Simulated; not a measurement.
The numbers below are computed, except where a source is named.
Task: Species: Ac51+. Configuration: [Kr] 4d2 (the NIST ground configuration). Code: a radial shooting solver on a logarithmic mesh with Libxc functionals. Model: scalar-relativistic Kohn-Sham, PBE, spin-polarised, spherical densities, finite nucleus; open shells are filled with parallel spins first (spin-orbit coupling, left out, can overturn this in heavy ions); Fermi nuclear charge, rms radius 5.6697 fm. Some entries of the table are withheld. Estimate them.

orbital  occ.  eigenvalue (eV)  <r^2> (bohr^2)  <r> (bohr)
1s up       1        -109658.9       0.0002873     0.01433
1s down     1        -109658.9       0.0002873     0.01433
2s up       1        -22419.07        0.004304     0.06017
2s down     1        -22416.04        0.004304     0.06017
2p up       3        -19265.61        0.003783     0.05557
2p down     3        -19263.04        0.003782     0.05557
3s up       1        -7497.446         0.02695      0.1535
3s down     1        -7495.895         0.02694      0.1535
3p up       3        -6607.521         0.02830      0.1563
3p down     3        -6605.775         0.02828      0.1562
3d up       5        -5819.065         0.02326      0.1414
3d down     5        -5816.464         0.02325      0.1414
4s up       1        -3491.717          0.1072      0.3087
4s down     1        -3483.567          0.1072      0.3087
4p up       3        -3163.963          0.1172      0.3218
4p down     3        -3155.956          0.1173      0.3219
4d up       2        -2850.984          0.1164         (1)
4d down     0        -2842.981          0.1165         (2)

Result: 
(1) 4d up <r> (bohr): 0.3190
(2) 4d down <r> (bohr): 0.3192

Cost: the calculation behind this took 0.17 s of wall time on one thread (processor not recorded).
